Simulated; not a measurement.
Lr20+, 83 electrons, occupied as [Hg] 5f3.

Calculated with a radial shooting solver on a logarithmic mesh with Libxc functionals: scalar-relativistic Kohn-Sham, PBE, spin-unpolarised, spherical densities, finite nucleus; Fermi nuclear charge, rms radius 5.95 fm (estimated from 0.836 A^(1/3) + 0.57 fm).

Energy parts (eV):
part                       energy
total                 -1016575.08
kinetic                1264637.04
electron-nucleus      -2598175.89
Hartree                 332275.56
exchange-correlation    -15311.79

Orbitals (lengths in bohr, moments of r in powers of bohr; r(max) is where P^2 peaks):
orbital  occ.  eigenvalue (eV)      <r^2>    r(max)
1s          2        -154211.8  0.0001869  0.006493
2s          2        -30549.02   0.002748   0.04015
2p          6        -24295.23   0.002641   0.03566
3s          2        -8326.532    0.01767    0.1147
3p          6        -6632.955    0.01999    0.1206
3d         10        -5414.812    0.01684   0.09921
4s          2        -2588.064    0.07951    0.2541
4p          6        -2036.311    0.09614    0.2773
4d         10        -1571.391     0.1035    0.2796
4f         14        -1112.088    0.09587    0.2376
5s          2        -941.7796     0.3103    0.5109
5p          6        -757.2513     0.3930    0.5716
5d         10        -587.2519     0.4871    0.6256
5f          3        -422.0283     0.6334    0.6880
6s          2        -447.1705      1.052    0.9651

The highest occupied level is 5f at -422.03 eV. For comparison, the ionisation energy in NIST's Atomic Spectra Database is 459 eV (theoretical). In exact Kohn-Sham theory the highest level is minus the ionisation energy, but local and semilocal functionals leave it too shallow, through self-interaction and a potential that decays too fast; potentials with the right tail come closer. The density falls to 0.001 e/bohr^3 at r = 1.91 bohr. Summed over all electrons, <r^2> = 15.31 bohr^2, which gives a Langevin (diamagnetic) susceptibility term of -12.1 x 10^-6 cm^3/mol. The electron density at the nucleus is 1.783e+07 e/bohr^3 (large components only).

Beside tabulated values, note that spin-unpolarised runs miss the spin-polarisation part of the exchange energy of open shells, and scalar-relativistic runs lack spin-orbit coupling.

Timing: the calculation behind this took 0.18 s on one thread (processor not recorded).
